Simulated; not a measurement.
Reactions of CH₄GeS, SMILES `S=[CH][GeH3]`.

Calculated with an electronic-structure code (gas phase, PBE0-D4/def2-TZVP geometries, no zero-point term in ΔE). CCSD(T)/CBS is the MP2 limit (def2-TZVPP, def2-QZVPP) plus CCSD(T) − MP2 in def2-TZVPP, frozen cores. This one scheme is used for every species. Functionals use def2-TZVPP. B3LYP here is the variant with VWN-RPA as its local correlation; programs differ in this. def2 core potentials past Kr. For Ge, I outer-core shells are correlated without core-valence functions, which leaves a few kJ/mol of doubt a bond. Scalar relativity is left out up to krypton. Each species was taken in one conformer, which may not be the lowest.

```tsv
reaction	CCSD/CBS(def2) (kcal/mol)	B2PLYP (kcal/mol)	B3LYP-D4 (kcal/mol)	MP2/CBS(def2) (kcal/mol)	CCSD(T)/CBS(def2) (kcal/mol)
`S=[CH][GeH3]` + `[OH][AlH2]` → `[AlH2][O]C=S` + GeH₄	3.6	0.3	-1.1	4.2	3.5
`S=[CH][GeH3]` + `OC(O)=S` → `OC(=S)[O][GeH3]` + `C=S`	-10.9	-11.5	-11.5	-10.4	-10.6
`S=[CH][GeH3]` + `C[SiH2]O` → `C[SiH2][O][GeH3]` + `C=S`	-12.2	-12.6	-12.5	-11.2	-11.7
`S=[CH][GeH3]` + ethane → `C[CH2][GeH3]` + `C=S`	1.3	2.4	2.4	1.8	1.5
`S=[CH][GeH3]` + acetic acid → `CC(=O)[O][GeH3]` + `C=S`	-10.7	-11.3	-11.0	-10.2	-10.6
`S=[CH][GeH3]` + HI → `[GeH3][I]` + `C=S`	-23.1	-23.0	-22.9	-23.6	-22.6
`S=[CH][GeH3]` + `[SiH3][SiH2][SiH2][SiH3]` → `[SiH3][SiH2][SiH2][SiH2][GeH3]` + `C=S`	-9.1	-7.8	-9.5	-8.6	-9.3
```

Largest T1 diagnostic: 0.018, for `[AlH2][O]C=S`.

Wall-clock times of runs on species here (2 to 17 atoms): PBE0-D4/def2-TZVPP single point (17 runs), 0.35 to 4 s each on 2 to 4 threads, plus one NVIDIA H100 GPU for one of the runs; PBE0-D4/def2-TZVP vibrational analysis (15 runs), 3.6 s to 3.4 min each on 2 to 4 threads. They ran on various AMD EPYC, Arm Neoverse and Intel Xeon processors (where recorded). Some hosts and some GPUs were shared, so the times are rough. The program was a development build.
